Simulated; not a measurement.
The astatine ion At6+, 79 electrons, occupied as [Xe] 4f14 5d10 6s1 (the NIST ground configuration).

Calculated with a radial shooting solver on a logarithmic mesh with Libxc functionals: scalar-relativistic Kohn-Sham, exchange-only LDA, spin-polarised, spherical densities, point nucleus; open shells are filled with parallel spins first (spin-orbit coupling, left out, can overturn this in heavy ions).

Energy parts (Ry):
| part | energy |
|---|---|
| total | -45678.5838 |
| kinetic | 52224.5848 |
| electron-nucleus | -114134.9333 |
| Hartree | 17008.3109 |
| exchange | -776.5462 |

Orbitals (lengths in bohr, moments of r in powers of bohr):
orbital  occ.  eigenvalue (Ry)       <r^4>
1s up       1        -7051.403   2.952e-07
1s down     1        -7051.399   2.952e-07
2s up       1        -1282.546  0.00004197
2s down     1        -1282.544  0.00004197
2p up       3        -1091.620  0.00003572
2p down     3        -1091.618  0.00003572
3s up       1        -316.7051    0.001497
3s down     1        -316.7029    0.001497
3p up       3        -262.5653    0.001701
3p down     3        -262.5631    0.001701
3d up       5        -209.8809    0.001305
3d down     5        -209.8789    0.001305
4s up       1        -78.37910     0.03191
4s down     1        -78.37560     0.03191
4p up       3        -60.65030     0.04324
4p down     3        -60.64636     0.04323
4d up       5        -40.93484     0.05667
4d down     5        -40.93048     0.05666
4f up       7        -19.35015     0.08065
4f down     7        -19.34553     0.08058
5s up       1        -18.72173      0.6820
5s down     1        -18.71191      0.6796
5p up       3        -13.57446       1.163
5p down     3        -13.55901       1.152
5d up       5         -7.84684       2.917
5d down     5         -7.80950       2.836
6s up       1         -5.96823       15.51
6s down     0         -5.84954       15.33

The highest occupied level is 6s up at -81.202 eV. The density falls to 0.001 e/bohr^3 at r = 2.91 bohr. For comparison, the ionisation energy in NIST's Atomic Spectra Database is 85 eV (theoretical). In exact Kohn-Sham theory the highest level is minus the ionisation energy, but local and semilocal functionals leave it too shallow, through self-interaction and a potential that decays too fast; potentials with the right tail come closer.

Time and hardware: the calculation behind this took 0.31 s of wall time on one thread (processor not recorded).
